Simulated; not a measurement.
Reactions of `C[CH2][Al]([SH])[O]C`.

Computed with an electronic-structure code on PBE0-D4/def2-TZVP structures; ΔE is electronic, products minus reactants. CCSD(T)/CBS is the MP2 limit (def2-TZVPP, def2-QZVPP) plus CCSD(T) − MP2 in def2-TZVPP, frozen cores. This one scheme is used for every species. Functionals use def2-TZVPP. For Ge outer-core shells are correlated without core-valence functions, which leaves a few kJ/mol of doubt a bond. Scalar relativity is left out up to krypton. One conformer a species, not always the lowest.

```
                                                                         reaction  ωB97M-V (kJ/mol)  HF/CBS(def2) (kJ/mol)  B2PLYP (kJ/mol)  CCSD/CBS(def2) (kJ/mol)
      `C[CH2][Al]([SH])[O]C` + `[NH2][GeH]` → `C[O][AlH][SH]` + `C[CH2][Ge][NH2]`                12                     10                9                        6
 `C[CH2][Al]([SH])[O]C` + `CO[SiH](O)F` → `C[CH2][Al]([OH])[SH]` + `CO[SiH](F)OC`                -3                     -3               -2                       -3
      `C[CH2][Al]([SH])[O]C` + `[NH2][ZnH]` → `C[CH2][Zn][NH2]` + `C[O][AlH][SH]`                26                     25               20                       21
     `C[CH2][Al]([SH])[O]C` + `CCC(C)C(=O)O` → `CCOC(=O)C(C)CC` + `C[O][AlH][SH]`                60                     45               58                       61
              `C[CH2][Al]([SH])[O]C` + `BB(C)F` → `C[O][Al]([F])[SH]` + `BB(C)CC`               -49                    -54              -52                      -57
`C[CH2][Al]([SH])[O]C` + `[SH][Ge][Cl]` → `C[S][Ge][Cl]` + `C[CH2][Al]([OH])[SH]`               -47                    -31              -47                      -50
             `C[CH2][Al]([SH])[O]C` + `FCCl` → `CC(F)Cl` + `C[CH2][Al]([OH])[SH]`               -82                    -70              -79                      -84
```

**Question.** Give the CCSD(T)/CBS values in the same order. (Estimate.)

**Answer.** The calculation gave: 6, -3, 20, 61, -55, -53, -85 kJ/mol.

Largest T1 diagnostic: 0.016, for `[NH2][ZnH]`.

Wall times of runs on species here (4 to 23 atoms): PBE0-D4/def2-TZVPP single point (18 runs), 0.6 to 9 s each on 2 to 5 threads, plus one NVIDIA H100 GPU for 5 of the runs; PBE0-D4/def2-TZVP vibrational analysis (12 runs), 9.5 s to 2.7 min each on 2 to 4 threads, plus one NVIDIA H100 GPU for one of the runs. They ran on various AMD EPYC, Arm Neoverse and Intel Xeon processors (where recorded). Some hosts and some GPUs were shared with other jobs. The program was a development build.
